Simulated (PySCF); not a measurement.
Peak assignment

Geometry (Å), atoms numbered from 1 in this order:
```xyz
13

C    -0.206    1.261   -0.188
C    -0.001   -0.206    0.025
C    -1.006   -1.104    0.024
C    -2.345   -0.744   -0.177
N    -3.448   -0.469   -0.339
C     1.364   -0.646    0.240
F     1.588   -1.976    0.438
C     2.390    0.179    0.253
O     3.243    0.962    0.250
H     0.149    1.826    0.674
H    -1.261    1.475   -0.339
H     0.350    1.601   -1.062
H    -0.821   -2.158    0.182
```

[PySCF: shieldings: GIAO PBE0/pcSseg-1; structure optimised with GFN2-xTB; one averaged value for each set of equivalent atoms; relativity neglected; a single conformation; gas phase]

References, each an isolated molecule treated in the same way: ¹³C (186.93 ppm) and ¹H (31.72 ppm) against TMS.

**Question.** Assign these signals to the numbered atoms. ¹³C{¹H} NMR (computed): δ 249.7, 152.2, 129.7, 121.6, 95.2, 16.3.

**Answer.** 
249.7 → C8, central carbon of a ketene
152.2 → C2, fully substituted alkene carbon: the olefinic region
129.7 → C6, terminal carbon of a ketene
121.6 → C4, nitrile carbon: this is the usual window of a C≡N carbon, which has no attached hydrogen
95.2 → C3, alkene CH
16.3 → C1, allylic methyl carbon: saturated and bonded to C and H only

**Question.** Assign these signals to the numbered atoms. ¹H NMR (500 MHz, computed): δ 5.40 (m, 1H), 2.09 (s, 3H).

**Answer.** 
| δ (ppm) | atoms | environment | reason |
| --- | --- | --- | --- |
| 5.40 | H13 | hydrogen on an alkene CH | a vinylic proton, deshielded by the sp2 carbon and the C=C anisotropy |
| 2.09 | H10/H11/H12 | hydrogen on an allylic methyl carbon | allylic position |

Splittings by ¹⁹F in the carbon and heteronuclear signals aren't shown, as no couplings were computed. Shifts are as computed. Against solution values, carbons near 30 ppm lie about +3 ppm off and those near 130 ppm about +5 ppm. Of 1211 compounds with measured shifts, 218 miss one by over three times the rms of a fit or turn the order of signals round; such compounds aren't used in these exercises. Multiplicities follow the n + 1 count of equivalent neighbours, as no J values were calculated; m marks all less simple cases, F and P coupling included.

Time and hardware: the PBE0/pcSseg-1 NMR shielding run behind this (13 atoms in its input) took 29 s (wall time) on one thread of Arm Neoverse V1, with a peak memory of 0.76 GiB. The host was shared, so the time is rough.
